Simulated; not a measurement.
CH6AlAsS at its PBE0-D4/def2-TZVP geometry, where that method's forces vanish. The species carries charge 0 and has multiplicity 1. The bonds changed during the relaxation, so this is another structure than the one it started from.

```xyz
10

C    -1.7475    0.2491   -0.0066
As   -0.2297    0.2659    1.2572
Al    1.3265   -1.0715   -0.0856
S     1.1854    1.3476   -0.2761
H    -1.4720   -0.1121   -0.9973
H    -2.4855   -0.4345    0.4194
H    -2.1864    1.2441   -0.0738
H     2.7181   -1.4444    0.5744
H     0.7431   -1.6834   -1.4273
H     2.1479    1.6391    0.6157
```

What forces (eV/Å) does ωB97M-V/def2-TZVPP give on these atoms? (An estimate is asked.)

The calculation gave: 
```
C1  -0.014  0.009 -0.022
As2  0.008 -0.075  0.019
Al3  0.064 -0.088 -0.050
S4   0.085  0.087  0.023
H5  -0.030  0.033  0.066
H6   0.045  0.056 -0.046
H7   0.028 -0.090 -0.009
H8  -0.155  0.035 -0.062
H9   0.047  0.059  0.151
H10 -0.077 -0.025 -0.070
```

Wall-clock times of runs on this molecule (10 atoms): PBE0-D4/def2-TZVPP single point, 3.9 s; B97M-V/def2-TZVPP single point, 11 s; PBE0-D4/def2-TZVP relaxation, 29 s; PBE0-D4/def2-TZVP vibrational analysis, 3 min. They ran on 4 threads of Arm Neoverse V2. The hosts were shared, and the program was a development build.
